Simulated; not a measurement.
Reactions of `[SiH3][CH2][AlH][CH2]Cl`.

Gas-phase electronic energies from the program, PBE0-D4/def2-TZVP geometries. CBS: MP2 limit from def2 TZ/QZ plus the TZ coupled-cluster correction, frozen cores. def2 core potentials past Kr. For Ga, Se, Te outer-core shells are correlated without core-valence functions, which leaves a few kJ/mol of doubt a bond. Scalar relativity is left out up to krypton. One conformer a species, not always the lowest. Close contacts that the SMILES don't draw, and that count in the energies: Cl···Al 2.48 Å in `[SiH3][CH2][AlH][CH2]Cl`; Cl···Al 2.56 Å in `[AlH2][SiH]([SiH3])CCl`; Cl···Al 2.50 Å in `[SiH3][CH2][AlH][SiH2]Cl`.

Problem. Order these by ΔE at CCSD(T)/CBS, lowest first. (An estimate is asked.)
A. `[SiH3][CH2][AlH][CH2]Cl` + `[AlH2][SiH2][SiH3]` → `[AlH2][SiH]([SiH3])CCl` + `[AlH2][CH2][SiH3]`
B. `[SiH3][CH2][AlH][CH2]Cl` + `[Se]=C[TeH]` → `[SiH3][CH2][AlH][TeH]` + `ClCC=[Se]`
C. `[SiH3][CH2][AlH][CH2]Cl` + `[OH][GaH2]` → `[OH][GaH][CH2][SiH3]` + `[AlH2][CH2]Cl`
D. `[SiH3][CH2][AlH][CH2]Cl` + `CB(C)Cl` → `[SiH3][CH2][AlH][Cl]` + `CB(C)CCl`
E. `[SiH3][CH2][AlH][CH2]Cl` + `C[SiH2]C[SiH2]Cl` → `[SiH3][CH2][AlH][SiH2]Cl` + `C[SiH2]CCCl`
F. `[SiH3][CH2][AlH][CH2]Cl` + `[AlH2][SeH]` → `Cl[CH2][AlH][SeH]` + `[AlH2][CH2][SiH3]`

Solution. B (-105.7 kJ/mol), D (-66.8 kJ/mol), A (+6.1 kJ/mol), F (+15.3 kJ/mol), C (+25.6 kJ/mol), E (+64.0 kJ/mol).

Largest T1 diagnostic: 0.015, for `[OH][GaH2]`.

Wall-clock times of runs on species here (5 to 14 atoms): PBE0-D4/def2-TZVP relaxation (18 runs), 8 s to 1.9 min each on 2 to 4 threads, plus one NVIDIA H100 GPU for one of the runs; PBE0-D4/def2-TZVP vibrational analysis (10 runs), 34 s to 5.2 min each on 2 to 4 threads. They ran on various AMD EPYC, Arm Neoverse and Intel Xeon processors (where recorded). Some hosts and some GPUs were shared, and the program was a development build.
